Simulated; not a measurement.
(1) Predict a relaxed structure of the cluster GeC4⁺ (the lowest doublet isomer of a short search), charge 1, doublet, at B3LYP-D4/def2-SVP.

Results:

(1) 
```
atom    x (Å)    y (Å)    z (Å)
 Ge1   2.7757  -0.7852   0.8931
  C2  -1.3183   0.3732  -0.4246
  C3  -0.0789   0.0214  -0.0244
  C4  -2.4454   0.6939  -0.7893
  C5   1.0669  -0.3034   0.3451
```
Point group C∞v (tolerance 0.1 Å). This is one stationary point.

The structure comes from a short search, and lower isomers may exist.

Time and hardware: the B3LYP-D4/def2-SVP relaxation behind this (5 atoms in its input) needed 4.7 s on 4 threads of Intel Xeon 6975P-C. The host was shared with other jobs. The program was a development build.
